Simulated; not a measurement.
Values are calculated unless marked as measured or tabulated.
Initial-state core-level shifts of neutral meitnerium when its valence configuration changes from [Rn] 5f14 6d7 7s2. Level of theory: non-relativistic Kohn-Sham, TPSS, spin-polarised, spherical densities, point nucleus; open shells are filled with parallel spins first (spin-orbit coupling, left out, can overturn this in heavy ions); meta-GGA in the generalised Kohn-Sham scheme; relativity is left out, which matters for an element this heavy (a radial shooting solver on a logarithmic mesh with Libxc functionals). Shifts are changes of the shell-averaged eigenvalues in eV (positive: less bound); the change of the density at the nucleus, which sets a Mossbauer isomer shift, is in e/bohr^3, on a base of 9.402e+05.

| valence | 2p | 4p | 5s | 6p | density at nucleus |
|---|---|---|---|---|---|
| 5f13 6d7 7s2 7p1 | -14.036 | -14.183 | -12.858 | -6.497 | +31.85 |
| 5f14 6d6 7s2 7p1 | -4.572 | -4.530 | -4.509 | -4.055 | +9.44 |
| 5f11 6d7 7s2 7p3 | -43.100 | -43.393 | -38.921 | -19.235 | +99.77 |
| 5f12 6d8 7s2 7p1 | -23.643 | -23.960 | -21.196 | -8.860 | +54.45 |
| 5f10 6d8 7s2 7p3 | -53.252 | -53.659 | -47.457 | -21.688 | +123.59 |
| 5f14 6d8 7s1 | +3.434 | +3.401 | +3.391 | +3.057 | -21.10 |
| 5f13 6d8 7s2 | -9.271 | -9.465 | -8.167 | -2.268 | +21.87 |
| 5f12 6d6 7s2 7p3 | -33.087 | -33.243 | -30.363 | -16.712 | +76.21 |
| 5f14 6d9 | +6.539 | +6.487 | +6.474 | +5.894 | -38.60 |

Run times: 10 timed runs behind this took 0.36 to 0.39 s of wall time each (median 0.38 s), on one thread (processor not recorded).
